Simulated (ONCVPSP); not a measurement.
Transferability test, ONCV potential for At

ONCVPSP 4.0.1 input, shortened (lines: element, Z, core and valence counts, functional; n l f; lmax; l rc ep ncon nbas qcut; lloc lpopt rc5 dvloc0; l nproj debl; icmod fcfact rcfact), PBE, scalar-relativistic:

```
  At 85.00   11    4        4      upf
    1    0    2.00
    2    0    2.00
    2    1    6.00
    3    0    2.00
    3    1    6.00
    3    2   10.00
    4    0    2.00
    4    1    6.00
    4    2   10.00
    5    0    2.00
    5    1    6.00
    4    3   14.00
    5    2   10.00
    6    0    2.00
    6    1    5.00
    3
    0    1.70    0.00    5    8    3.50
    1    1.85    0.00    5    9    5.30
    2    1.75    0.00    4    8    8.00
    3    0.70    0.00    4    9   25.30
    4    5    0.60    2.00
    0    3    1.60
    1    2    3.90
    2    3    3.10
    3    2    2.40
    3    4.00    1.40
```

In the f channel the program set the typed energies aside and used -7.147, 0.250 Ha.

Energies are relative to the spin-unpolarised reference configuration 4f14 5d10 6s2 6p5; without spin polarisation the order of configurations can differ from experiment.

| valence configuration | charge | ΔE all-electron (eV) | error AE − PS (meV) |
| --- | --- | --- | --- |
| 4f14 5d10 6s2 6p3 | +2 | 29.187 | -16 |
| 4f14 5d10 6s2 6p2 | +3 | 56.815 | -30 |
| 4f14 5d10 6s1 6p6 | 0 | 12.865 | -6.5 |

Q: What are ΔE and the potential's error for 4f14 5d10 6s2 6p4?

A: ΔE = 10.485 eV all-electron; the error (AE − PS) is -5.5 meV.

Levels in the configuration 4f14 5d10 6s2 6p3:

```
level  all-electron (eV)  pseudo (eV)
   4f           -213.731     -213.524
   5d            -58.653      -58.603
   6s            -37.240      -37.240
   6p            -23.073      -23.074
```

Note: ghosts flagged at negative energy: s at -426.5 eV, s at -188.2 eV, p at -86.2 eV, p at -30.6 eV; GHOST(+) flags only above 600 eV. A true bound ghost makes a file unfit for plane-wave use.

Cost: the ONCVPSP run behind this took 5.6 s of wall time on one thread (processor not recorded).
